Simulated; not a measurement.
Total energies of CH₆AlNO, SMILES `[CH3][Al]([NH2])[OH]`.

```tsv
atom	x (Å)	y (Å)	z (Å)
C1	0.810	0.413	-1.383
Al2	-0.340	-0.166	0.069
N3	0.121	0.049	1.766
O4	-1.822	-0.899	-0.327
H5	0.277	1.085	-2.061
H6	1.142	-0.440	-1.982
H7	1.702	0.935	-1.025
H8	0.983	0.476	2.063
H9	-0.418	-0.228	2.569
H10	-2.455	-1.224	0.310
```

Total charge 0; spin multiplicity 1. The geometry is a stationary point of PBE0-D4/def2-TZVP. It is one conformer, not always the lowest. Basis def2-TZVPP.

RPA on PBE orbitals: Hartree–Fock energy of these orbitals -412.74598 Eh, correlation -1.15856 Eh (frozen core).

```tsv
functional	energy without D4 (Eh)	D4 term (kJ/mol)
LDA (SPW92)	-411.87589	–
B97M-V	-414.22645	–
B3LYP	-414.34870	-23.5
r2SCANh	-414.18679	-3.9
r2SCAN0	-414.17102	-4.3
HSE06 (plane-wave form)	-413.98968	-11.6
BHLYP	-414.22498	-18.2
CAM-B3LYP	-414.25450	-12.6
ωB97X-V	-414.22033	–
PBE-QIDH	-413.89784	–
```

**Question.** Give the same for PBE, revPBE, BLYP, r2SCAN, PBE0, LC-ωPBE, ωB97M-V, B2PLYP. (Best estimate.)

**Answer.** The program gave:
| functional | energy without D4 (Eh) | D4 term (kJ/mol) |
| --- | --- | --- |
| PBE | -413.96976 | -14.7 |
| revPBE | -414.20410 | -43.6 |
| BLYP | -414.26550 | -31.9 |
| r2SCAN | -414.19784 | -3.7 |
| PBE0 | -414.00473 | -12.4 |
| LC-ωPBE | -414.13535 | – |
| ωB97M-V | -414.23050 | – |
| B2PLYP | -414.07306 | – |

B3LYP takes the VWN-RPA correlation (the form of Gaussian; ORCA's B3LYP/G). HSE06 is the plane-wave form, built on full-range PBE exchange. The double hybrids freeze the cores in their second-order part.

LC-ωPBE has ω = 0.4 bohr⁻¹.

Wall times of runs on this molecule (10 atoms): PBE0-D4/def2-TZVPP single point, 2.8 s; B97M-V/def2-TZVPP single point, 7 s; wB97X-V/def2-TZVPP single point, 7.5 s; wB97M-V/def2-TZVPP single point, 11 s; PBE0-D4/def2-TZVP relaxation, 21 s; PBE0-D4/def2-TZVP vibrational analysis, 2.2 min. They ran on 2 threads (processor not recorded). The program was a development build.
